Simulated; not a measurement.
The same redistribution along the group Mg, Zn, Cd.

Computed with an electronic-structure code on PBE0-D4/def2-TZVP structures; ΔE is electronic, products minus reactants. CCSD(T)/CBS adds triple-zeta CCSD(T) − MP2 to the extrapolated MP2 energy (def2 sets, frozen cores). Functionals use def2-TZVPP. def2 core potentials past Kr. For Br, Cd, Mg outer-core shells are correlated without core-valence functions, which leaves a few kJ/mol of doubt a bond. Scalar relativity is left out up to krypton. Each species was taken in one conformer, which may not be the lowest.

```
                                                   reaction  ωB97X-V (kJ/mol)  revPBE-D4 (kJ/mol)  RPA@PBE/def2-TZVPP (kJ/mol)  HF/CBS(def2) (kJ/mol)
`C[CH2][Mg][Cl]` + `COB(F)Br` → `C[O][Mg][Cl]` + `CCB(F)Br`               -17                  -8                           -8                    -25
`C[CH2][Zn][Cl]` + `COB(F)Br` → `C[O][Zn][Cl]` + `CCB(F)Br`                85                  90                           86                     74
`C[CH2][Cd][Cl]` + `COB(F)Br` → `C[O][Cd][Cl]` + `CCB(F)Br`               111                 113                          117                    107
```

Q: Give the CCSD(T)/CBS values in the same order. (An estimate is asked.)

A: The calculation gave: -16, 84, 117 kJ/mol.

Largest T1 diagnostic: 0.016, for `C[O][Cd][Cl]`.

Wall times of runs on species here (7 to 10 atoms): revPBE-D4/def2-TZVPP single point (8 runs), 0.6 to 2.5 s each; CCSD(T)/def2-TZVPP single point (6 runs), 12 s to 3.9 min each. They ran on 4 threads of various AMD EPYC, Arm Neoverse and Intel Xeon processors (where recorded). Some hosts were shared, so the times are rough. The program was a development build.
